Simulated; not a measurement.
Input:

Input:
```yaml
crystal:
  periodic: [false, false, false]
  atoms:
    - {symbol: S, position_ang: [-0.81280242, -0.12519103, 0.56065771]}
    - {symbol: S, position_ang: [0.89726807, 0.12289137, -0.59284163]}
    - {symbol: H, position_ang: [-1.70325745, -0.52859580, -0.37989177]}
    - {symbol: H, position_ang: [1.63475489, -0.58119172, 0.29133482]}
    - {symbol: H, position_ang: [-1.28294775, 1.14658208, 0.60349966]}
basis:
  gaussian:
    orbitals: cc-pVTZ-DK
total_charge: 1
magnetization: {spin_polarized: false}
correlation: {method: ccsd_t, electrons: outside_noble_gas}
```

Q: What final total energy does it print?

A: -799.11985 Eh (X2C-CCSD(T)/cc-pVTZ-DK). The basis has 110 functions.
